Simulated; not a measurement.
The numbers below are computed, except where a source is named.
Es II, 98 electrons, occupied as [Rn] 5f11 7s1.

Level of theory: scalar-relativistic Kohn-Sham, OLYP, spin-unpolarised, spherical densities, point nucleus (a radial shooting solver on a logarithmic mesh with Libxc functionals).

Energy parts (Ry):
| part | energy |
|---|---|
| total | -67682.7953 |
| kinetic | 82684.8212 |
| electron-nucleus | -174148.0750 |
| Hartree | 24883.1902 |
| exchange-correlation | -1102.7318 |

Orbitals (lengths in bohr, moments of r in powers of bohr):
orbital	occ.	eigenvalue (Ry)	<1/r>
1s	2	-10243.32	141.9
2s	2	-1972.296	33.45
2p	6	-1588.870	26.56
3s	2	-509.8297	12.22
3p	6	-405.3120	10.31
3d	10	-325.6485	9.477
4s	2	-135.6196	5.350
4p	6	-101.6224	4.595
4d	10	-71.27245	4.147
4f	14	-40.36246	3.809
5s	2	-31.37891	2.471
5p	6	-20.51678	2.097
5d	10	-10.17783	1.759
5f	11	-0.83628	1.179
6s	2	-4.78422	1.042
6p	6	-2.29994	0.7962
7s	1	-0.66621	0.3468

The highest occupied level is 7s at -9.064 eV. Summed over all electrons, <r^2> = 68.18 bohr^2, which gives a Langevin (diamagnetic) susceptibility term of -54 x 10^-6 cm^3/mol.

Timing: the run behind this took 0.22 s (wall time) on one thread (processor not recorded).
